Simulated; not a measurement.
Results of a calculation; reference values are marked as such.
Mc, configuration [Rn] 5f12 6d10 7s2 7p5 (a chosen configuration; the ground configuration is not known).

Level of theory: Dirac Kohn-Sham, BLYP, spin-unpolarised, spherical densities, point nucleus; open shells fill j = l - 1/2 first (a radial shooting solver on a logarithmic mesh with Libxc functionals).

Energy parts (eV):
part                       energy
total                 -1393689.89
kinetic                2131897.30
electron-nucleus      -3992136.57
Hartree                 486919.03
exchange-correlation    -20369.65

Orbitals (lengths in bohr, moments of r in powers of bohr; r(90%) holds 90 % of the orbital's charge):
| orbital | occ. | eigenvalue (eV) | r(90%) | <1/r> | small-component weight |
|---|---|---|---|---|---|
| 1s1/2 | 2 | -208243.4 | 0.0177 | 209.4 | 2.25e-01 |
| 2s1/2 | 2 | -42949.53 | 0.0615 | 56.59 | 5.60e-02 |
| 2p1/2 | 2 | -41586.75 | 0.0517 | 56.01 | 5.61e-02 |
| 2p3/2 | 4 | -28825.13 | 0.0706 | 29.68 | 4.11e-02 |
| 3s1/2 | 2 | -11594.13 | 0.151 | 19.40 | 1.96e-02 |
| 3p1/2 | 2 | -11002.51 | 0.144 | 19.15 | 1.96e-02 |
| 3p3/2 | 4 | -7898.047 | 0.178 | 12.14 | 1.51e-02 |
| 3d3/2 | 4 | -7100.295 | 0.157 | 12.04 | 1.50e-02 |
| 3d5/2 | 6 | -6594.948 | 0.166 | 11.09 | 1.41e-02 |
| 4s1/2 | 2 | -3380.369 | 0.312 | 8.136 | 7.69e-03 |
| 4p1/2 | 2 | -3103.516 | 0.310 | 7.966 | 7.57e-03 |
| 4p3/2 | 4 | -2210.423 | 0.372 | 5.596 | 5.85e-03 |
| 4d3/2 | 4 | -1820.153 | 0.368 | 5.429 | 5.61e-03 |
| 4d5/2 | 6 | -1682.044 | 0.384 | 5.090 | 5.28e-03 |
| 4f5/2 | 6 | -1171.250 | 0.365 | 4.882 | 4.92e-03 |
| 4f7/2 | 8 | -1130.230 | 0.372 | 4.756 | 4.78e-03 |
| 5s1/2 | 2 | -924.2957 | 0.601 | 3.743 | 2.97e-03 |
| 5p1/2 | 2 | -801.8427 | 0.615 | 3.607 | 2.84e-03 |
| 5p3/2 | 4 | -539.4421 | 0.735 | 2.698 | 2.15e-03 |
| 5d3/2 | 4 | -372.5237 | 0.784 | 2.503 | 1.91e-03 |
| 5d5/2 | 6 | -336.2166 | 0.818 | 2.364 | 1.78e-03 |
| 6s1/2 | 2 | -194.4342 | 1.18 | 1.711 | 9.65e-04 |
| 6p1/2 | 2 | -148.2912 | 1.26 | 1.593 | 8.63e-04 |
| 5f5/2 | 6 | -136.6370 | 0.949 | 2.032 | 1.37e-03 |
| 5f7/2 | 6 | -128.3636 | 0.970 | 1.982 | 1.32e-03 |
| 6p3/2 | 4 | -86.0821 | 1.56 | 1.206 | 5.87e-04 |
| 6d3/2 | 4 | -33.0189 | 1.94 | 0.9823 | 4.00e-04 |
| 6d5/2 | 6 | -27.1547 | 2.07 | 0.9173 | 3.55e-04 |
| 7s1/2 | 2 | -22.6988 | 2.76 | 0.6843 | 1.97e-04 |
| 7p1/2 | 2 | -11.4156 | 3.35 | 0.5706 | 1.37e-04 |
| 7p3/2 | 3 | -4.4615 | 4.86 | 0.3908 | 6.34e-05 |

The highest occupied level is 7p3/2 at -4.461 eV. The density falls to 0.001 e/bohr^3 at r = 4.93 bohr. Summed over all electrons, <r^2> = 100.6 bohr^2, which gives a Langevin (diamagnetic) susceptibility term of -79.7 x 10^-6 cm^3/mol.

Cost: the run behind this took 0.23 s (wall time) on one thread (processor not recorded).
